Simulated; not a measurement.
Consider the ligand exchange at the Si–C bond: `OC([SiH3])[SiH2]Cl` + `CSBO` → `CSBO[SiH3]` + `OC[SiH2]Cl`.

Gas-phase electronic energies from the program, PBE0-D4/def2-TZVP geometries. CCSD(T)/CBS adds triple-zeta CCSD(T) − MP2 to the extrapolated MP2 energy (def2 sets, frozen cores). DFT in def2-TZVPP. HSE06 is defined as in plane-wave codes. Each species was taken in one conformer, which may not be the lowest.

| level | ΔE (kJ/mol) | difference from CCSD(T)/CBS |
| --- | --- | --- |
| BLYP-D4 | -93.5 | 2.2 |
| r2SCAN0-D4 | -95.5 | 0.2 |
| HSE06-D4 | -86.1 | 9.6 |
| BHLYP-D4 | -104.9 | -9.2 |
| CAM-B3LYP-D4 | -99.8 | -4.1 |
| ωB97X-V | -93.8 | 1.9 |
| r2SCANh | -94.7 | 1.0 |
| CCSD/def2-SVP | -87.5 | 8.2 |
| HF/def2-QZVPP | -121.6 | -25.9 |
| HF/CBS(def2) | -121.8 | -26.1 |
| CCSD(T)/CBS | -95.7 | 0 |

Task: What do rigid-rotor, harmonic-oscillator terms from PBE0-D4/def2-TZVP frequencies (298.15 K, 1 bar) make of the CCSD(T)/CBS value? (An estimate is asked.)

Result: the program gave: ΔZPE = +1.8 kJ/mol, ΔH = -93.9 kJ/mol, ΔS = 11 J/(mol·K), ΔG = -97.1 kJ/mol. Modes under 50 cm⁻¹ make the entropy rough.

Largest T1 diagnostic among the species: 0.013.

At CCSD(T), def2-SVP lies +10.6 kJ/mol from the extrapolated value and def2-TZVPP +0.7 kJ/mol. From BLYP to BHLYP (50 % exact exchange), in def2-TZVPP and without D4, ΔE moves by −10.6 kJ/mol.

CCSD(T)/CBS has its own doubt, a few kJ/mol and more with outer-core shells, so smaller differences from it don't rank the levels.

Wall-clock times of runs on species here (9 to 12 atoms): BLYP-D4/def2-TZVPP single point (4 runs), 1.8 to 2.8 s each; CCSD(T)/def2-SVP single point (4 runs), 2.2 to 6.5 s each; wB97X-V/def2-TZVPP single point (4 runs), 7 to 11 s each; PBE0-D4/def2-TZVP vibrational analysis (4 runs), 1.7 to 3.6 min each. They ran on 2 to 4 threads of Arm Neoverse V1 or Arm Neoverse V2 (where recorded). Some hosts were shared, and the program was a development build.
